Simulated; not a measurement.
Cm2+, configuration [Rn] 5f8 (the NIST ground configuration). Calculated with a radial shooting solver on a logarithmic mesh with Libxc functionals: Dirac Kohn-Sham, revPBE, spin-unpolarised, spherical densities, point nucleus; open shells fill j = l - 1/2 first.

Normalised radial functions P(r) = r R(r) (large component), r in bohr:

```
   r/bohr * 5f7/2 (the largest magnitude, 0.895, reaches the edge; | marks zero)
 0.002283                             *
 0.003574                             *
 0.005549                             *
 0.008616                             *
  0.01338                             *
  0.02094                             *
  0.03251                             *
  0.05048                             |*
  0.07902                             |  *
   0.1227                             |       *
   0.1905                             |             *
   0.2958                             |          *
    0.463                       *     |
   0.7189    *                        |
    1.116  *                          |
    1.747            *                |
    2.713                     *       |
    4.212                           * |
```

5f7/2: eigenvalue -15.770 eV, 1 radial node at r = 0.404 bohr, <r> = 1.30 bohr, 90 % of the charge inside 2.14 bohr.

Time and hardware: the calculation behind this took 0.29 s (wall time) on one thread (processor not recorded).
